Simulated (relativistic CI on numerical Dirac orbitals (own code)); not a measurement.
**Fl XXX: q coefficients and field-shift factors**

Method of calculation: Dirac-Coulomb-Breit CI, orbitals from a KLI potential per configuration, derivatives by finite differences, unscaled Slater integrals, QED left out (own radial code, finite nucleus).

CI space (outside the closed core [Xe] 4f14 5d10): 5f⁵6s², 5f⁴6s²7s, 5f³6s²7s², 5f⁴6s7s², 5f⁵7s². The list is cut by size and lacks configurations that can hold low levels.

With x = (α/α₀)² − 1 an excitation energy changes as ω = ω₀ + qx; K = 2q/ω₀ is the relative enhancement. Terms are leading LS components, so labels can repeat. The field-shift factor is F = δν/δ⟨r²⟩ for the transition from the lowest level.

Lowest level 5f⁵6s² ⁴G°5/2.

```csv
Level,ω₀ (cm⁻¹),q (cm⁻¹),K,F (GHz/fm²)
5f⁵6s² ⁶H°7/2,54671.6,59580,2.18,59.5
5f⁵6s² ⁶H°5/2,60692.0,57600,1.9,58.9
5f⁵6s² ⁴F°3/2,64170.7,57800,1.8,59.7
5f⁵6s² ⁶F°1/2,71339.8,61150,1.71,63.8
5f⁵6s² ⁶H°9/2,77754.3,65550,1.69,68.7
5f⁵6s² ²L°15/2,78679.3,55210,1.4,60.5
5f⁵6s² ⁴I°11/2,84918.6,61580,1.45,66.7
5f⁵6s² ⁴I°13/2,88357.9,60710,1.37,66.7
5f⁵6s² ⁶F°7/2,90439.8,70970,1.57,75.4
5f⁵6s² ⁴G°9/2,101961.0,69470,1.36,76.2
5f⁵6s² ⁴P°5/2,110266.5,67080,1.22,75.6
5f⁵6s² ⁴G°11/2,114985.1,70720,1.23,79.6
5f⁵6s² ⁴P°3/2,121540.2,61030,1,72.5
5f⁵6s² ⁶H°9/2,127938.9,108200,1.69,113
5f⁵6s² ⁶F°5/2,129613.4,114400,1.76,119
5f⁵6s² ⁴F°3/2,134693.8,115900,1.72,121
5f⁵6s² ⁴M°15/2,135265.9,116400,1.72,122
5f⁵6s² ⁶H°11/2,135542.0,116500,1.72,121
5f⁵6s² ²P°1/2,138369.5,110300,1.59,117
5f⁵6s² ⁶H°13/2,138983.8,118800,1.71,124
5f⁵6s² ²G°7/2,139568.0,103100,1.48,111
5f⁵6s² ⁴M°17/2,144058.6,113600,1.58,121
5f⁵6s² ⁴G°7/2,148277.1,116700,1.57,124
```

At this charge energies of transitions that change n are usually good to better than 1 %, and those within a shell (Δn = 0) to a few per cent. Terms inside the open d or f shell come out 10 to 20 % too wide with unscaled integrals.
